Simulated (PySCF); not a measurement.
## Eu(NC)3 relaxed at several levels

Computed with PySCF 2.14.0, def2-SVP on the ligands, density fitting, scalar-relativistic core potentials, no spin-orbit coupling, vacuum. Each row is relaxed at its own level from the same template. Distances are means of the shortest metal–ligand contacts, charges and spins Mulliken's; removal energies are rigid, with the ligand's formal charge and no counterpoise, so too large; for an anion taken off a cation in vacuum most of it is the attraction of opposite charges, and multiply charged cations can part far more cheaply with an electron moved from ligand to metal. lcecp potentials hold a fixed number of 4f electrons in the core, out of states, spins and gaps. Ligands: NC cyanide bound by N.

```tsv
level	basis on the metal	point group	M–NC (Å)	charge on M (e)	removal of one NC (eV)	strongest infrared band, degenerate modes summed (cm⁻¹)	unstable modes (below −25 cm⁻¹)
PBE0	lcecp-1-SVP with ECP52	D3h	2.236	1.40	8.86	2130	0 (lowest -18 cm⁻¹, within noise)
```

What does the calculation give for r2SCAN, lcecp-1-SVP with ECP52?

point group: D3h, M–NC (Å): 2.245, charge on M (e): 1.40, removal of one NC (eV): 8.81, unstable modes (below −25 cm⁻¹): not given.
```xyz
7

Eu    0.0000    0.0000    0.0000
N     2.2447    0.0000    0.0000
C     3.4359   -0.0001    0.0000
N    -1.1223    1.9440    0.0000
C    -1.7179    2.9756    0.0000
N    -1.1224   -1.9440    0.0000
C    -1.7180   -2.9755    0.0000
```

Members with unstable modes aren't minima as they stand: saddle points kept by symmetry or, where the modes are soft, flat surfaces and noise. One start shape was tried for each, so a minimum needn't be the lowest isomer.

Time and hardware: 7 timed runs behind this (inputs of 7 atoms) took 0.9 to 42 s of wall time each (median 22 s), on 2 threads of Arm Neoverse V2 or Intel Xeon Platinum 8559C (Emerald Rapids). The hosts were shared with other jobs, which can slow a run.
